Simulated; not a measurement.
`N=C(F)[SiH3]` + `C=N` → `C=NC(=N)F` + SiH₄  (substitution at a C–Si bond)

Computed with an electronic-structure code on PBE0-D4/def2-TZVP structures; ΔE is electronic, products minus reactants. CBS: MP2 limit from def2 TZ/QZ plus the TZ coupled-cluster correction, frozen cores. This one scheme is used for every species. Functionals use def2-TZVPP. B3LYP here is the variant with VWN-RPA as its local correlation; programs differ in this. HSE06 is defined as in plane-wave codes. One conformer a species, not always the lowest.

`N=C(F)[SiH3]`:

Z-matrix (Å, degrees):
```
Si
C 1 1.900
H 1 1.482 2 109.1
H 1 1.482 2 109.0 3 -120.3
H 1 1.483 2 106.8 3 119.8
F 2 1.349 1 111.9 3 59.8
N 2 1.248 1 131.0 3 -120.2
H 7 1.016 2 111.0 1 0.0
```

`C=N`:

Cartesian coordinates in Å:
```
C 0.247 -0.296 0.063
N -0.906 0.182 -0.119
H 1.172 0.291 0.089
H 0.353 -1.373 0.208
H -0.866 1.195 -0.241
```

`C=NC(=N)F`:

```xyz
8

C    -1.277    0.626   -0.015
N    -0.309    0.070    0.582
C     0.788   -0.363   -0.162
N     1.808   -0.922    0.289
F     0.714   -0.147   -1.480
H    -2.124    0.957    0.582
H    -1.311    0.791   -1.093
H     1.711   -1.012    1.297
```

SiH₄:

Z-matrix (Å, degrees):
```
Si
H 1 1.485
H 1 1.485 2 109.5
H 1 1.485 2 109.5 3 -120.0
H 1 1.485 2 109.5 3 120.0
```

| level | ΔE (kcal/mol) | difference from CCSD(T)/CBS |
| --- | --- | --- |
| B97M-V | -1.3 | -3.3 |
| B3LYP-D4 | 0.5 | -1.5 |
| HSE06-D4 | -0.4 | -2.4 |
| PBE-QIDH | -0.4 | -2.4 |
| BLYP | 1.4 | -0.6 |
| PBE0 | -0.4 | -2.4 |
| HSE06 | -0.4 | -2.4 |
| BHLYP | -0.6 | -2.6 |
| CCSD(T)/def2-SVP | -4.3 | -6.3 |
| HF/def2-TZVPP | -1.4 | -3.4 |
| CCSD(T)/CBS | 2.0 | 0 |

Largest T1 diagnostic among the species: 0.014.

Leaving LDA and LC-ωPBE aside and taking each functional with its dispersion term where it has one, the values, not all of them listed here, spread over 2.5 kcal/mol, from B97M-V to BLYP-D4. LDA lies −3.5 kcal/mol from PBE without D4. At CCSD(T), def2-SVP lies −6.3 kcal/mol from the extrapolated value and def2-TZVPP −1.2 kcal/mol. From PBE to PBE0 (25 % exact exchange), in def2-TZVPP and without D4, ΔE moves by −0.8 kcal/mol.

CCSD(T)/CBS has its own doubt, a few kJ/mol and more with outer-core shells, so smaller differences from it don't rank the levels.

Wall times of runs on species here (5 to 8 atoms): CCSD(T)/def2-SVP single point (4 runs), 0.15 to 4.4 s each; PBE0-D4/def2-TZVPP single point (4 runs), 0.45 to 2.8 s each; B3LYP-D4/def2-TZVPP single point (4 runs), 0.65 to 3.7 s each; B97M-V/def2-TZVPP single point (4 runs), 2 to 8.5 s each; PBE0-D4/def2-TZVP relaxation (4 runs), 2 to 29 s each; PBE0-D4/def2-TZVP vibrational analysis (4 runs), 9 s to 1.8 min each. They ran on 2 threads of Arm Neoverse V1 or Arm Neoverse V2 (where recorded). Some hosts were shared, and the program was a development build.
